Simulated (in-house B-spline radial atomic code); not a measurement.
A calculation on Cl⁸⁺: its settings, and results tabulated from the run. Level of theory: non-relativistic revTPSS, spin-polarised, spherical fractional occupations, point nucleus; calculated with a radial B-spline atomic code at the basis-set limit.

Command:
```bash
python run_scf.py task.json out
```
Settings:
```
Z                17
configuration    [He] 2s2 2p5
hamiltonian      nr
method           revtpss,revtpss
spin_polarised   True
```

Output (hartree, bohr):
```
 radial grid: 38 intervals, B-splines of order 8, outer radius 4.5977 bohr

 iter        energy (Eh)    residual
    1        -432.217076    2.60e-02
    2        -432.218477    9.19e-04
    3        -432.218480    4.10e-04
    4        -432.218481    1.88e-04
    5        -432.218481    2.41e-05
    6        -432.218481    2.44e-06
    7        -432.218481    1.46e-08

 total energy                      -432.21848
 kinetic                             431.8820
 electron-nucleus                   -961.9301
 Hartree                             120.7467
 exchange-correlation                -22.9170

 orbital      occ     eigenvalue          <r>       <r^2>       <1/r>     <1/r^2>     <1/r^3>       r_max
 1s up      1.000      -108.8170      0.09122    0.011177     16.5741     554.082           -     0.05988
 1s down    1.000      -108.7362    0.0911585   0.0111598     16.5813     554.422           -     0.05988
 2s up      1.000       -16.0673     0.429551     0.21768     3.41222     47.8149           -      0.3556
 2s down    1.000       -15.9006     0.431193    0.219409     3.39557     47.3096           -      0.3565
 2p up      3.000       -13.9552     0.386609    0.183861     3.32991      15.309     110.011      0.2934
 2p down    2.000       -13.7677     0.388734     0.18605     3.31557     15.1994     109.077      0.2945
```

Timing: the calculation behind this took 0.07 s on one thread (processor not recorded).
